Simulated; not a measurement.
Reaction (isomerisation): `N[CH](F)[SnH3]` → `FC[NH][SnH3]`

Computed with an electronic-structure code on PBE0-D4/def2-TZVP structures; ΔE is electronic, products minus reactants. CCSD(T)/CBS is the MP2 limit (def2-TZVPP, def2-QZVPP) plus CCSD(T) − MP2 in def2-TZVPP, frozen cores. DFT in def2-TZVPP. Elements past krypton have def2 core potentials. For Sn outer-core shells are correlated without core-valence functions, which leaves a few kJ/mol of doubt a bond. Each species was taken in one conformer, which may not be the lowest.

```csv
level,ΔE (eV)
ωB97M-V,-0.32
B2PLYP,-0.36
SCS-MP2/def2-TZVPP,-0.41
SCS-MP2/def2-QZVPP,-0.41
```

**Question.** What does CCSD(T)/CBS give? (An estimate is asked.)

**Answer.** The program gave: -0.36 eV. The listed levels differ from it by 0.04, 0.00, -0.05, -0.05 eV.

Largest T1 diagnostic among the species: 0.013.

From PBE to PBE0 (25 % exact exchange), in def2-TZVPP and without D4, ΔE moves by −0.04 eV. In def2-TZVPP, CCSD(T) changes the Hartree–Fock value by +0.10 eV (the triples alone add +0.01 eV) and MP2 changes it by +0.08 eV.

CCSD(T)/CBS has its own doubt, a few kJ/mol and more with outer-core shells, so smaller differences from it don't rank the levels.

Wall-clock times of runs on species here (10 atoms): PBE0-D4/def2-TZVPP single point (2 runs), 2.3 to 2.4 s each; CCSD(T)/def2-TZVPP single point (2 runs), 2.4 to 2.6 min each. They ran on 4 threads of Arm Neoverse V1 or Arm Neoverse V2. The hosts were shared, so the times are rough. The program was a development build.
